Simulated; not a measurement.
C6H18LaN3⁻, that is La(NMe2)3 with one electron more. The state is a doublet with charge -1. Geometry PBE-D4/def2-SVP, that of the neutral singlet; atoms count from 1.

Cartesian coordinates in Å:
```
La 0.581 -0.501 -0.056
N -0.967 -1.246 -1.623
C -1.857 -2.310 -1.214
C -1.251 -0.795 -2.966
H -2.938 -2.010 -1.211
H -1.624 -2.653 -0.177
H -1.790 -3.219 -1.869
H -0.566 0.030 -3.264
H -1.139 -1.607 -3.732
H -2.296 -0.404 -3.083
N 1.556 1.548 -0.568
C 1.675 1.884 -1.969
C 2.035 2.610 0.285
H 1.087 2.794 -2.261
H 1.302 1.053 -2.616
H 2.732 2.081 -2.288
H 1.929 2.341 1.359
H 3.118 2.852 0.114
H 1.478 3.573 0.139
N -0.132 -0.690 2.150
C -1.247 -1.408 2.723
C 0.594 0.063 3.146
H -0.934 -2.153 3.503
H -1.805 -1.971 1.943
H -1.988 -0.733 3.224
H 1.451 0.615 2.688
H -0.033 0.835 3.665
H 1.029 -0.579 3.958
```

In the def2 sets La takes a core potential; there is no spin–orbit coupling. Single mean-field runs in def2-TZVP are fitted with def2-universal-jkfit. The highest occupied level of the charge -1 doublet lies above zero (up to 0.89 eV). By energy differences its removal costs 0.37 eV (vertical, to the charge 0 singlet, at PBE0-D4/def2-TZVP); self-interaction error and the lack of diffuse functions both raise the level.

Estimate the Mulliken populations from the PBE0/def2-TZVP orbitals of the program.


| atom | charge (e) | spin (α − β) | d electrons |
| --- | --- | --- | --- |
| La1 | 0.41 | 1.02 | 1.48 |
| N2 | -0.43 | -0.01 | – |
| C3 | -0.26 | 0.00 | – |
| C4 | -0.26 | 0.00 | – |
| H5 | 0.07 | 0.00 | – |
| H6 | 0.09 | 0.00 | – |
| H7 | 0.08 | 0.00 | – |
| H8 | 0.10 | 0.00 | – |
| H9 | 0.08 | 0.00 | – |
| H10 | 0.07 | 0.00 | – |
| N11 | -0.43 | -0.01 | – |
| C12 | -0.26 | 0.00 | – |
| C13 | -0.26 | 0.00 | – |
| H14 | 0.07 | 0.00 | – |
| H15 | 0.09 | 0.00 | – |
| H16 | 0.08 | 0.00 | – |
| H17 | 0.10 | 0.00 | – |
| H18 | 0.08 | 0.00 | – |
| H19 | 0.07 | 0.00 | – |
| N20 | -0.43 | -0.01 | – |
| C21 | -0.26 | 0.00 | – |
| C22 | -0.26 | 0.00 | – |
| H23 | 0.08 | 0.00 | – |
| H24 | 0.10 | 0.00 | – |
| H25 | 0.07 | 0.00 | – |
| H26 | 0.09 | 0.00 | – |
| H27 | 0.07 | 0.00 | – |
| H28 | 0.08 | 0.00 | – |
Mulliken values and Mayer orders depend strongly on the basis.

Where does the spin sit?

Summed by element: La 1.02, N -0.02, C -0.02, H 0.01, of 1 unpaired in all. Largest on single atoms: La1 1.02, N20 -0.01, N11 -0.01.

And the Mayer bond orders between bonded heavy atoms (over 0.3)?

La1–N2 0.82 (2.33 Å); La1–N11 0.82 (2.33 Å); La1–N20 0.82 (2.33 Å); N2–C3 1.03 (1.45 Å); N2–C4 1.02 (1.44 Å); N11–C12 1.03 (1.45 Å); N11–C13 1.02 (1.44 Å); N20–C21 1.02 (1.44 Å); N20–C22 1.03 (1.45 Å).
